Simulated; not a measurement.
Reaction (formal exchange of groups at a Te–Al bond): `[CH3][AlH][TeH]` + `N=C(O)S` → `N=C(S)[TeH]` + `[CH3][AlH][OH]`

Gas-phase electronic energies from the program, PBE0-D4/def2-TZVP geometries. CCSD(T)/CBS adds triple-zeta CCSD(T) − MP2 to the extrapolated MP2 energy (def2 sets, frozen cores). DFT in def2-TZVPP. Elements past krypton have def2 core potentials. For Te outer-core shells are correlated without core-valence functions, which leaves a few kJ/mol of doubt a bond. One conformer a species, not always the lowest.

```
          species  ωB97X-V energy (Eh)
`[CH3][AlH][TeH]`           -551.55628
        `N=C(O)S`           -568.04068
    `N=C(S)[TeH]`           -760.79038
 `[CH3][AlH][OH]`           -358.80447
```

Task: Work out ΔE.

Result: ΔE = (-760.79038) + (-358.80447) − (-551.55628) − (-568.04068) = 0.00211 Eh = +5.5 kJ/mol. CCSD(T)/CBS gives -9.5 kJ/mol.

Task: What do rigid-rotor, harmonic-oscillator terms from PBE0-D4/def2-TZVP frequencies (298.15 K, 1 bar) make of the CCSD(T)/CBS value? (Best estimate.)

Result: Computed: ΔZPE = -7.4 kJ/mol, ΔH = -15.2 kJ/mol, ΔS = 12 J/(mol·K), ΔG = -18.7 kJ/mol. Modes under 50 cm⁻¹ make the entropy rough.

Largest T1 diagnostic among the species: 0.014.

Leaving LDA and LC-ωPBE aside and taking each functional with its dispersion term where it has one, the values, not all of them listed here, spread over 31.7 kJ/mol, from BLYP-D4 to HSE06-D4. LDA lies +9.7 kJ/mol from PBE without D4. From PBE to PBE0 (25 % exact exchange), in def2-TZVPP and without D4, ΔE moves by +8.4 kJ/mol. The D4 term adds −5.1 kJ/mol with B3LYP and −2.4 kJ/mol with PBE0; it sums over pairs of atoms, weighted by their polarisabilities, and B3LYP, whose exchange is more repulsive, gets the larger term.

B3LYP here is the variant with VWN-RPA as its local correlation; programs differ in this.

Wall times of runs on species here (7 to 8 atoms): BLYP-D4/def2-TZVPP single point (4 runs), 2.1 to 2.6 s each; LC-wPBE/def2-TZVPP single point (4 runs), 2.4 to 3.2 s each; PBE0-D4/def2-TZVPP single point (4 runs), 2.5 to 3.4 s each; PBE0-D4/def2-TZVP relaxation (4 runs), 19 to 45 s each; CCSD(T)/def2-TZVPP single point (4 runs), 38 s to 1.9 min each; PBE0-D4/def2-TZVP vibrational analysis (4 runs), 88 s to 1.9 min each. They ran on 2 threads of AMD EPYC 7R43 or Arm Neoverse V2 (where recorded). Some hosts were shared, so the times are rough. The program was a development build.
